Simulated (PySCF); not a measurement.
## Heteronuclear NMR

Mapped SMILES: `[F:1][C:2]([F:3])([F:4])[CH2:5][CH2:6]/[P:7]=[P:8]/[C:9]([F:10])([F:11])[F:12]`; H(Xn) means a hydrogen on atom n.

Fast rotation and ring inversion assumed for equivalent nuclei, a single conformation, no solvent model, non-relativistic. GFN2-xTB geometry; GIAO PBE0/pcSseg-1 shieldings; PySCF 2.14.

Problem. What are the $^{19}$F shifts?

Solution. 
```csv
atoms,environment,σ (ppm),δ (ppm)
F10/F11/F12,fluorine of a CF3 group,229.1,-46.1
F1/F3/F4,fluorine of a CF3 group,251.9,-66.6
```

Shieldings were converted by a linear fit to measured shifts: $^{19}$F (scatter 6.0 ppm rms, 7.0 ppm with the 5 outliers that the fit left out vs CFCl3, solution or neat liquid, with a term for F on sp3 carbon). Occasional misses reach two or three times the rms, and more in compound classes unlike the fitted ones.

On a 600 MHz spectrometer $^{19}$F resonates near 564.6 MHz, so 1 ppm is 564.6 Hz.

Problem. What are the $^{31}$P shifts?

Solution. 
```json
{"atoms": "P7", "environment": "phosphorus bonded to C, P", "σ (ppm)": "-402.2", "δ (ppm)": "603.3"}
{"atoms": "P8", "environment": "phosphorus bonded to C, P", "σ (ppm)": "-243.0", "δ (ppm)": "471.4"}
```

Shieldings were converted by a linear fit to measured shifts: $^{31}$P: δ = 270.09 − 0.828σ (rms 18.1 ppm, 64 shifts vs H3PO4, solution or neat liquid). Occasional misses reach two or three times the rms, and more in compound classes unlike the fitted ones.

On a 400 MHz spectrometer $^{31}$P resonates near 161.9 MHz, so 1 ppm is 161.9 Hz.

Cost: the PBE0/pcSseg-1 NMR shielding run behind this (16 atoms in its input) needed 50 s of wall time on one thread of Arm Neoverse V2, with a peak memory of 1 GiB. The host was shared with other jobs, which can slow a run.
